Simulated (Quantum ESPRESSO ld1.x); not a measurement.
Results of a calculation; reference values are marked as such.
Pu64+, 30 electrons, occupied as [Ar] 3d10 4s2. Level of theory: scalar-relativistic Kohn-Sham, LDA (Slater exchange, Perdew-Wang correlation), spin-polarised, spherical densities, point nucleus (ld1.x of Quantum ESPRESSO 7.5).

Radial electron density D(r) = 4 pi r^2 rho(r):

```
   r/bohr * D(r) (the largest magnitude, 181, reaches the edge; | marks zero)
 0.000602 |   *
0.0006733 |    *
0.0007592 |    *
 0.000856 |     *
0.0009574 |      *
 0.001079 |       *
 0.001217 |         *
 0.001361 |          *
 0.001535 |            *
 0.001731 |              *
 0.001936 |                *
 0.002182 |                  *
 0.002441 |                    *
 0.002752 |                       *
 0.003103 |                         *
 0.003471 |                            *
 0.003914 |                               *
 0.004413 |                                 *
 0.004936 |                                   *
 0.005565 |                                     *
 0.006274 |                                       *
 0.007018 |                                        *
 0.007913 |                                        *
 0.008921 |                                        *
 0.009979 |                                        *
  0.01125 |                                      *
  0.01269 |                                     *
  0.01419 |                                    *
    0.016 |                                   *
  0.01804 |                                   *
  0.02018 |                                    *
  0.02275 |                                      *
  0.02544 |                                          *
  0.02869 |                                              *
  0.03234 |                                                  *
  0.03618 |                                                     *
  0.04079 |                                                      *
  0.04599 |                                                     *
  0.05144 |                                                  *
    0.058 |                                             *
   0.0654 |                                          *
  0.07315 |                                       *
  0.08247 |                                        *
  0.09299 |                                          *
    0.104 |                                             *
   0.1173 |                                               *
   0.1322 |                                            *
   0.1479 |                                       *
   0.1667 |                              *
    0.188 |                     *
   0.2103 |              *
   0.2371 |        *
   0.2652 |     *
    0.299 |   *
   0.3371 |  *
   0.3771 |*
   0.4252 |*
   0.4794 *
   0.5362 *
   0.6045 *
   0.6816 *
   0.7624 *
```

D(r) has 3 maxima, at r = 0.00810, 0.0408, 0.116 bohr, and minima at 0.0171, 0.0761 bohr, inside which lie 1.86, 10.92 electrons.

The run behind this took 0.74 s of wall time on one thread of Intel Xeon at 2.6 GHz. The host was shared with other jobs, which can slow a run.
